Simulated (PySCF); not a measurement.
## Variants of one PySCF input: H3Rh

Base input, run as `OMP_NUM_THREADS=1 python input.py` with PySCF 2.14:

```python
from pyscf import gto, dft

mol = gto.M(
    atom='Rh 0 0 0.0276; H 1.1519 0 -0.9404; H -0.576 0.9976 -0.9404; H -0.576 -0.9976 -0.9404',
    basis='lanl2dz',
    ecp={'Rh': 'lanl2dz'},
    charge=0,
    spin=0,
    symmetry=True,
    verbose=3,
)
mf = dft.RKS(mol, xc='bp86')
mf.kernel()
g = mf.nuc_grad_method()
g.grid_response = True
g.kernel()
mf.dip_moment()
print('orbital energies (hartree):', mf.mo_energy[..., max(0, mol.nelec[1]-3):mol.nelec[0]+3].round(4))
```

Base result: E(SCF) = -111.338359 Eh, μ(SCF) = 2.12 D. 

It ran on Arm Neoverse N1 (1 thread, shared host) in 3.8 s, peak memory 0.2 GiB.

Each row names what differs from the base; energies in brackets are changes from the base.

```tsv
change	result	wall time (s)
geometry: coordinates × 1 → coordinates × 2 [stretched restricted solution, likely unstable]	not converged: SCF	7.9
spin (2S): 0 → 4; SCF type: RKS → UKS [a high spin state]	E(SCF) = -111.090839 Eh (+6.7354 eV), ⟨S²⟩ = 6.001, μ(SCF) = 2.26 D	5.3
electric field along z (a.u.): none → 0.05; point-group symmetry: on → off; step after the SCF: gradient → analyze	E(SCF) = -111.412313 Eh (-2.0124 eV), μ(SCF) = 5.26 D	2.8
basis set: lanl2dz → def2-svpd [with its own core potential]	E(SCF) = -112.419863 Eh, μ(SCF) = 2.22 D	6.4
core potential: on → off [unsound on purpose]	not converged: SCF	9.6
functional: bp86 → b3lyp	E(SCF) = -111.260810 Eh, μ(SCF) = 2.37 D	3.7
integration grid: default → 2	E(SCF) = -111.338353 Eh (+0.0002 eV), μ(SCF) = 2.12 D	2.9
functional: bp86 → olyp	E(SCF) = -111.364598 Eh, μ(SCF) = 2.21 D	3.7
DIIS space: default → 4	E(SCF) = -111.338359 Eh (+0.0000 eV), μ(SCF) = 2.12 D	3.8
Cartesian functions: off → on	E(SCF) = -111.340201 Eh (-0.0501 eV), μ(SCF) = 2.11 D	3.9
functional: bp86 → blyp	E(SCF) = -111.177418 Eh, μ(SCF) = 2.13 D	3.7
```

**Question.** Order these changes by how far they move the SCF energy from the base, largest first: (1) Cartesian functions: off → on; (2) electric field along z (a.u.): none → 0.05; point-group symmetry: on → off; step after the SCF: gradient → analyze; (3) integration grid: default → 2.

**Answer.** (2) -2.0124 eV, (1) -0.0501 eV, (3) +0.0002 eV.
